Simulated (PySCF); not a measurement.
The aim was a calculation of singlet silylene (H$_{2}$Si), singlet, geometry from GFN2-xTB with CAMB3LYP/6-31+G* run with PySCF.

Here is a job for PySCF.
```python
from pyscf import gto, scf, dft

mol = gto.M(
    atom='''
Si   -0.00666824   -0.00277970    0.12275926
H     0.04778718    1.13172388   -0.83406892
H     0.04556812   -1.09280805   -0.88456070
''',
    basis='6-31+g*',
    verbose=4,
)

mf = dft.RKS(mol)
mf.xc = 'camb3lyp'
mf.omega = 0.6236
mf.kernel()
```

Output, abridged:

```
PySCF version 2.14.0

[INPUT] verbose = 4
[INPUT] num. atoms = 3
[INPUT] num. electrons = 16
[INPUT] charge = 0
[INPUT] spin (= nelec alpha-beta = 2S) = 0
[INPUT] symmetry False subgroup None
[INPUT] Mole.unit = angstrom
[INPUT] Symbol           X                Y                Z      unit          X                Y                Z       unit  Magmom
[INPUT]  1 Si    -0.006668240000  -0.002779700000   0.122759260000 AA   -0.012601147333  -0.005252871708   0.231981380654 Bohr   0.0
[INPUT]  2 H      0.047787180000   1.131723880000  -0.834068920000 AA    0.090304682465   2.138648181830  -1.576161827812 Bohr   0.0
[INPUT]  3 H      0.045568120000  -1.092808050000  -0.884560700000 AA    0.086111266811  -2.065107921220  -1.671577463554 Bohr   0.0

nuclear repulsion = 10.2147613267598
number of shells = 14
number of NR pGTOs = 63
number of NR cGTOs = 26
basis = 6-31+g*
ecp = {}

******** <class 'pyscf.dft.rks.RKS'> ********
method = RKS
initial guess = minao
damping factor = 0
level_shift factor = 0
DIIS = <class 'pyscf.scf.diis.CDIIS'>
diis_start_cycle = 1
diis_space = 8
diis_damp = 0
SCF conv_tol = 1e-09
SCF conv_tol_grad = None
SCF max_cycles = 50
direct_scf = True
direct_scf_tol = 1e-13
XC library pyscf.dft.libxc version 7.1.2
    S. Lehtola, C. Steigemann, M. J. T. Oliveira, and M. A. L. Marques,  SoftwareX 7, 1–5 (2018)
XC functionals = camb3lyp
    T. Yanai, D. P. Tew, and N. C. Handy,  Chem. Phys. Lett. 393, 51 (2004)
radial grids:
    Treutler-Ahlrichs [JCP 102, 346 (1995); DOI:10.1063/1.469408] (M4) radial grids

becke partition: Becke, JCP 88, 2547 (1988); DOI:10.1063/1.454033
pruning grids: <function nwchem_prune>
grids dens level: 3
symmetrized grids: False
atomic radii adjust function: <function treutler_atomic_radii_adjust>
small_rho_cutoff = 0
Set gradient conv threshold to 3.16228e-05
Initial guess from minao.
tot grids = 38800
init E= -290.341140385129
  HOMO = -0.230092981840481  LUMO = -0.119007816751206  gap/eV = 3.02278
cycle= 1 E= -290.573215579292  delta_E= -0.232  |g|= 0.105  |ddm|= 1.37
  HOMO = -0.312666697006493  LUMO = -0.0783684506188582  gap/eV = 6.37558
cycle= 2 E= -290.577809672787  delta_E= -0.00459  |g|= 0.0233  |ddm|= 0.227
  HOMO = -0.299546298766902  LUMO = -0.064921154399082  gap/eV = 6.38448
cycle= 3 E= -290.578062063338  delta_E= -0.000252  |g|= 0.00478  |ddm|= 0.0614
  HOMO = -0.301085471687226  LUMO = -0.06600439208688  gap/eV = 6.39688
cycle= 4 E= -290.578076661845  delta_E= -1.46e-05  |g|= 0.000535  |ddm|= 0.0148
  HOMO = -0.301088439762551  LUMO = -0.0660872700297672  gap/eV = 6.39471
cycle= 5 E= -290.578077079917  delta_E= -4.18e-07  |g|= 0.000103  |ddm|= 0.00295
  HOMO = -0.301082634438531  LUMO = -0.0660814066123736  gap/eV = 6.39471
cycle= 6 E= -290.578077097993  delta_E= -1.81e-08  |g|= 1.3e-05  |ddm|= 0.000746
  HOMO = -0.301083444988705  LUMO = -0.0660830847363734  gap/eV = 6.39469
cycle= 7 E= -290.578077098229  delta_E= -2.36e-10  |g|= 1.24e-06  |ddm|= 9.63e-05
  HOMO = -0.301083780703407  LUMO = -0.0660832746717344  gap/eV = 6.39469
Extra cycle  E= -290.57807709823  delta_E= -1.14e-12  |g|= 2.72e-07  |ddm|= 6.64e-06
converged SCF energy = -290.57807709823
```

Q: What went wrong, and how is it mended?

A: Omega was given in inverse ångström, but PySCF reads inverse bohr. The run ends without an error, but with the wrong result: -290.57808 Eh against -290.58890 Eh for the correct input (6.79 kcal/mol). Mend: drop the line or give bohr^-1.
```diff
 mf.xc = 'camb3lyp'
-mf.omega = 0.6236
 mf.kernel()
```
